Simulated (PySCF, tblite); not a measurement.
Isomers of C4H6ClFO, one GFN2-xTB conformer each. Single-point energies are computed at PBE0/pcSseg-1 (PySCF, gas phase, no added dispersion term), electronic only.

```csv
SMILES,GFN2-xTB relative energy (kJ/mol)
C[C@H](CF)C(=O)Cl,0.0
F[C@@H](Cl)[C@@H]1CCO1,75.7
CO/C(=C/Cl)CF,92.2
```

Conformers: `[CH3:1][C@H:2]([CH2:3][F:4])[C:5](=[O:6])[Cl:7]` with C1–C2–C3–F4 167°, C1–C2–C5–O6 96°; `[F:1][C@@H:2]([Cl:3])[C@@H:4]1[CH2:5][CH2:6][O:7]1` with F1–C2–C4–C5 -176°; `[CH3:1][O:2]/[C:3](=[CH:4]/[Cl:5])[CH2:6][F:7]` with C1–O2–C3–C4 -164°, O2–C3–C6–F7 -68°.

What does PBE0/pcSseg-1 give for the same structures?

```tsv
SMILES	PBE0/pcSseg-1 E (Eh)	PBE0/pcSseg-1 (kJ/mol)	GFN2-xTB (kJ/mol)	point group
C[C@H](CF)C(=O)Cl	-790.74263	0.0	0.0	C1
F[C@@H](Cl)[C@@H]1CCO1	-790.69539	124.0	75.7	C1
CO/C(=C/Cl)CF	-790.68440	152.9	92.2	C1
```

Both levels put the same isomer lowest; measured from each level's own lowest isomer, the values differ by up to 60.7 kJ/mol (CO/C(=C/Cl)CF: 92.2 against 152.9). As drawn, the lowest has a C=O bond, which the highest lacks; the highest has a C=C bond outside aromatic rings, which the lowest lacks.

Which frontier levels, dipoles and rotational constants go with these structures?

```tsv
SMILES	HOMO (eV, PBE0/pcSseg-1)	LUMO (eV)	dipole (D)	A, B, C (MHz)
C[C@H](CF)C(=O)Cl	-8.67	-1.16	3.62	3141, 1398, 1205
F[C@@H](Cl)[C@@H]1CCO1	-7.75	0.58	2.90	3919, 1521, 1165
CO/C(=C/Cl)CF	-6.63	-0.24	2.01	3734, 1280, 995.7
```

What happens when harmonic zero-point energies from GFN2-xTB frequencies are added?

| SMILES | ZPE (kJ/mol) | electronic (kJ/mol) | with ZPE (kJ/mol) |
| --- | --- | --- | --- |
| C[C@H](CF)C(=O)Cl | 248.0 | 0.0 | 0.0 |
| F[C@@H](Cl)[C@@H]1CCO1 | 250.5 | 124.0 | 126.6 |
| CO/C(=C/Cl)CF | 244.3 | 152.9 | 149.2 |

The zero-point energies span 6.2 kJ/mol. The order is unchanged.

Wall time of the runs with 13 atoms in the input: PBE0/pcSseg-1 NMR shielding in PySCF (3 runs), 14 to 42 s each. They ran on one thread of Arm Neoverse N1 or Intel Xeon 6975P-C. The times give a sense of scale. The hosts were shared with other jobs.
